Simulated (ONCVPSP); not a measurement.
# Th: ONCV pseudisation with PBE, fully relativistic reference atom.

- Element: thorium
- Generator: ONCVPSP 4.0.1
- Type: optimised norm-conserving Vanderbilt (ONCV)
- Functional: PBE
- Relativity: fully relativistic
- Frozen core: [Xe] 4f14
- Valence charge: 22
- Reference configuration: 5d10 6s2 6p6 6d1 (charge +3)
- Partial waves: 6s: rc 1.60 bohr, ncon 3, nbas 8, qcut 3.9 1/bohr, 2 projectors, debl 3.6 Ha; 6p: rc 2.00 bohr, ncon 4, nbas 7, qcut 4.6 1/bohr, 2 projectors, debl 2.3 Ha; 5d+6d: rc 1.50 bohr, ncon 3, nbas 8, qcut 11.5 1/bohr, 3 projectors, debl 3.7 Ha; f scattering state at 0.31 Ha: rc 1.60 bohr, ncon 4, nbas 7, qcut 6 1/bohr, 2 projectors, debl 2.3 Ha
- Local potential: polynomial inside 1.00 bohr (lpopt 1, dvloc0 0 Ha)
- Core correction: Teter function, fcfact 6, rcfact 1.1

Open shells are filled in proportion to 2j + 1.

In the f channel the program set the typed energies aside and used -0.933, 1.367 Ha (j = l + 1/2; the other j can differ).

All-electron outer shells of the reference configuration (PBE, scalar-relativistic, ld1.x):

```json
{"shell": "6s", "level (eV)": "-68.18", "outermost node (bohr)": "0.81", "outermost maximum (bohr)": "1.40"}
{"shell": "6p", "level (eV)": "-45.23", "outermost node (bohr)": "0.92", "outermost maximum (bohr)": "1.67"}
{"shell": "6d", "level (eV)": "-22.87", "outermost node (bohr)": "1.12", "outermost maximum (bohr)": "2.25"}
```

Results:

```
Cutoffs needed             : 68 Ha and 108 Ha (the cutoffs (Ha) at which the residual kinetic energy of the hardest occupied pseudo-wave falls to 1 and 0.1 mHa per electron)
Ghost test                 : ghosts flagged at negative energy: s at -207.6 eV, p3/2 at -86.7 eV, f7/2 at -334.1 eV, f5/2 at -163.0 eV, p1/2 at -33.9 eV; no localised positive-energy state flagged; a true bound ghost makes a file unfit for plane-wave use
Largest excitation error   : +46 meV (all-electron minus pseudo) for 5d10 5f1 6s2 6p6 6d1 7s1, out of 4 test configurations
rms error of d²Exc/dni dnj : 6.45 mHa without and 5.16 mHa with the model core
```

Generation and tests took about 9.1 s on one core of a shared server CPU.
